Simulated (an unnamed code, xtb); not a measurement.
One start relaxed at several levels (xtb for GFN2-xTB, else the unnamed code in def2-TZVP; correlated levels with the program's default frozen cores; the unnamed code runs restricted): SiHCl3 (intended: SMILES Cl[SiH](Cl)Cl), every atom displaced at random, sigma 0.10 A.

```xyz
5

Si    -0.0440     0.2093    -0.1149
Cl     1.2471    -1.4975     0.0839
Cl    -1.8011    -0.5284     0.8860
Cl    -0.0289     0.9687    -1.8166
H      0.6269     0.8477     0.9616
```
Charge 0, spin multiplicity 1.

MP2 started from a stationary point reached with PBE0/def2-TZVP. Bonds are judged by distance (1.2 times the sum of covalent radii, 1.32 for bridging hydrogen, 1.5 where pieces are held stiffly; atoms across a flat four-ring of two O, N, S or halogen bridges, and doubly bridged s-block atoms, are not joined).

```
level     first stationary point  lowering from it (kcal/mol)  final structure  point group  Cl–Si bonds (Å)  Si–H bonds (Å)  lowest mode (cm⁻¹)  rough cost (core-s, shared machine)
--------  ----------------------  ---------------------------  ---------------  -----------  ---------------  --------------  ------------------  -----------------------------------
GFN2-xTB                 minimum                          0.0       same bonds          C3v            2.010           1.451                 138                                    -
PBE                      minimum                          0.0       same bonds          C3v            2.047           1.479                 165                                   70
PBE0                     minimum                          0.0       same bonds          C3v            2.030           1.469                 171                                  100
MP2                      minimum                          0.0       same bonds          C3v                ?               ?                   ?       200 (from a pre-relaxed start)
```

Estimate the withheld MP2 entries.


- MP2, Cl–Si bonds (Å): 2.029
- MP2, Si–H bonds (Å): 1.461
- MP2, lowest mode (cm⁻¹): 176
